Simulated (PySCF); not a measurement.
C3H10AsB.
SMILES: `B[AsH]CCC`

Torsions of this conformer, `[BH2:1][AsH:2][CH2:3][CH2:4][CH3:5]`: B1–As2–C3–C4 58°, As2–C3–C4–C5 178°.

The closed-shell ground state was solved at several levels (PySCF, density fitting, gas phase). One conformer (not necessarily the lowest) at the PBE0-D3(BJ)/def2-SVP geometry, without solvent, vibrations or thermal averaging. Relativistic effects, spin–orbit coupling among them, are left out although an element past zinc is present.

| level | basis functions | HOMO (eV) | LUMO (eV) | gap (eV) | dipole (D) |
| --- | --- | --- | --- | --- | --- |
| B3LYP/pcJ-1 (pcSseg-1 on As) | 249 | -6.66 | -1.96 | 4.70 | 1.43 |
| PBE0/def2-SVPD | 198 | -6.83 | -1.80 | 5.03 | 1.51 |
| PBE0/pcSseg-1 | 159 | -6.87 | -1.79 | 5.08 | 1.48 |

Task: Estimate the row for PBE0/pcSseg-2, a basis of 347 functions; the other rows only guide the guess.

Result: HOMO -6.84 eV, LUMO -1.81 eV, gap 5.03 eV, dipole 1.53 D.

Task: Over all these levels, which gives the widest orbital gap and which the narrowest?

Result: PBE0/pcSseg-1 (global hybrid, 25 % exact exchange) has the widest, 5.08 eV, and B3LYP/pcJ-1 (pcSseg-1 on As) (global hybrid, 20 % exact exchange) the narrowest, 4.70 eV. Functional and basis both differ between the two, so the spread mixes both effects.

Task: How much does the basis alone move the frontier levels among the 3 PBE0 rows (the withheld one included)?

Result: The HOMO by 0.04 eV and the LUMO by 0.02 eV. By rising basis size (HOMO, LUMO in eV): pcSseg-1 -6.87, -1.79; def2-SVPD -6.83, -1.80; pcSseg-2 -6.84, -1.81.

Task: How far do the dipole and the HOMO energy spread over the levels?

Result: The dipole runs from 1.43 to 1.53 D (mean 1.49 D) and the HOMO from -6.87 to -6.66 eV.

Time and hardware: 4 timed runs behind this (inputs of 15 atoms) took 42 s to 2.3 min of wall time each, on one thread of Arm Neoverse N1. Among them: PBE0/pcSseg-1 NMR shielding, 42 s; PBE0/pcSseg-2 NMR shielding, 2 min; TDDFT PBE0/def2-SVPD, 2.3 min. This isn't a like-for-like benchmark. The hosts were shared, so the times are rough.
